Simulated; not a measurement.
Species: Am43+. Configuration: [Kr] 4d10 4f6.

All-electron calculation, scalar-relativistic Kohn-Sham, PBE, spin-polarised, spherical densities, finite nucleus; open shells are filled with parallel spins first (spin-orbit coupling, left out, can overturn this in heavy ions); Fermi nuclear charge, rms radius 5.9048 fm. Program: a radial shooting solver on a logarithmic mesh with Libxc functionals.

Energy parts (eV):
part                       energy
total                  -796000.96
kinetic                 953125.69
electron-nucleus      -1931787.10
Hartree                 194292.37
exchange-correlation    -11631.91

Orbitals (lengths in bohr, moments of r in powers of bohr; r(max) is where P^2 peaks):
orbital  occ.  eigenvalue (eV)    r(max)       <r^4>
1s up       1        -127195.1  0.007663   1.650e-07
1s down     1        -127195.2  0.007663   1.650e-07
2s up       1        -25527.25   0.04595  0.00002221
2s down     1        -25526.88   0.04595  0.00002220
2p up       3        -21296.86   0.03961  0.00002086
2p down     3        -21296.51   0.03961  0.00002085
3s up       1        -7819.703    0.1301   0.0007681
3s down     1        -7809.747    0.1301   0.0007655
3p up       3        -6650.442    0.1336   0.0009299
3p down     3        -6639.758    0.1335   0.0009263
3d up       5        -5690.170    0.1093   0.0007140
3d down     5        -5681.908    0.1092   0.0007098
4s up       1        -3202.609    0.2837     0.01310
4s down     1        -3188.634    0.2838     0.01317
4p up       3        -2798.782    0.3019     0.01726
4p down     3        -2785.987    0.3021     0.01737
4d up       5        -2424.025    0.3003     0.01907
4d down     5        -2411.243    0.3006     0.01924
4f up       6        -2061.983    0.2509     0.01559
4f down     0        -2046.641    0.2515     0.01584

The highest occupied level is 4f up at -2062.0 eV. The electron density at the nucleus is 8.739e+06 e/bohr^3 (large components only). Summed over all electrons, <r^2> = 3.009 bohr^2, which gives a Langevin (diamagnetic) susceptibility term of -2.38 x 10^-6 cm^3/mol. The density falls to 0.001 e/bohr^3 at r = 0.94 bohr.

Timing: the calculation behind this took 0.22 s on one thread (processor not recorded).
